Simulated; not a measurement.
Isolated molecules relaxed with PBE0-D4/def2-TZVP; ΔE leaves out vibrations. CCSD(T)/CBS adds triple-zeta CCSD(T) − MP2 to the extrapolated MP2 energy (def2 sets, frozen cores). This one scheme is used for every species. Functionals use def2-TZVPP. B3LYP here is the variant with VWN-RPA as its local correlation; programs differ in this. HSE06 is defined as in plane-wave codes. One conformer a species, not always the lowest.

Reaction (ligand exchange at a B–C bond): `BB(C)CCl` + H–F → `BB(C)F` + `CCl`

`BB(C)CCl`:

```xyz
12

B     0.012   -0.273   -1.709
B    -0.034   -0.118   -0.060
C    -0.097   -1.273    0.997
C     0.034    1.364    0.453
Cl    0.252    2.535   -0.899
H     1.037   -0.427   -2.313
H    -0.989   -0.242   -2.370
H    -0.663   -2.146    0.666
H     0.939   -1.622    1.126
H    -0.451   -0.967    1.985
H    -0.892    1.640    0.966
H     0.852    1.531    1.159
```

H–F:

Cartesian coordinates in Å:
```
F -0.026 0.440 0.132
H 0.026 -0.440 -0.132
```

`BB(C)F`:

Cartesian coordinates in Å:
```
B -1.443 0.122 0.730
B 0.167 -0.287 0.478
C 0.970 0.092 -0.813
F 0.827 -0.989 1.410
H -1.759 1.154 1.252
H -2.344 -0.568 0.342
H 0.449 0.765 -1.497
H 1.202 -0.830 -1.360
H 1.931 0.541 -0.541
```

`CCl`:

```xyz
5

C    -0.124   -0.028    0.072
Cl    1.381    0.308   -0.803
H     0.077    0.019    1.140
H    -0.472   -1.020   -0.203
H    -0.862    0.721   -0.206
```

| level | ΔE (kJ/mol) | difference from CCSD(T)/CBS |
| --- | --- | --- |
| PBE-D4 | -119.3 | 2.8 |
| B97M-V | -132.2 | -10.1 |
| B3LYP-D4 | -130.8 | -8.7 |
| HSE06-D4 | -121.4 | 0.7 |
| B2PLYP | -136.8 | -14.7 |
| PBE-QIDH | -125.9 | -3.8 |
| BLYP | -143.4 | -21.3 |
| r2SCANh | -129.4 | -7.3 |
| MP2/def2-SVP | -141.8 | -19.7 |
| MP2/def2-TZVPP | -122.4 | -0.3 |
| CCSD(T)/def2-TZVPP | -126.7 | -4.6 |
| MP2/def2-QZVPP | -119.8 | 2.3 |
| SCS-MP2/def2-QZVPP | -128.4 | -6.3 |
| HF/CBS(def2) | -157.7 | -35.6 |
| MP2/CBS(def2) | -117.7 | 4.4 |
| CCSD/CBS(def2) | -125.9 | -3.8 |
| CCSD(T)/CBS | -122.1 | 0 |

Largest T1 diagnostic among the species: 0.012.

The D4 term adds +11.5 kJ/mol with B3LYP and +6.4 kJ/mol with PBE0; it sums over pairs of atoms, weighted by their polarisabilities, and B3LYP, whose exchange is more repulsive, gets the larger term. In def2-TZVPP, CCSD(T) changes the Hartree–Fock value by +30.6 kJ/mol (the triples alone add +3.9 kJ/mol) and MP2 changes it by +35.0 kJ/mol.

CCSD(T)/CBS has its own doubt, a few kJ/mol and more with outer-core shells, so smaller differences from it don't rank the levels.

Wall-clock times of runs on species here (2 to 12 atoms): CCSD(T)/def2-SVP single point (4 runs), 0.15 to 5.5 s each; PBE-D4/def2-TZVPP single point (4 runs), 0.2 to 3.4 s each; B3LYP-D4/def2-TZVPP single point (4 runs), 0.25 to 6 s each; PBE0-D4/def2-TZVP relaxation (4 runs), 0.76 to 51 s each; MP2/def2-QZVPP single point (2 runs), 14 to 27 s each; PBE0-D4/def2-TZVP vibrational analysis (4 runs), 1.2 s to 3.1 min each. They ran on 2 to 4 threads of AMD EPYC 7B13 or Intel Xeon Platinum 8259CL (where recorded). Some hosts were shared, so the times are rough. The program was a development build.
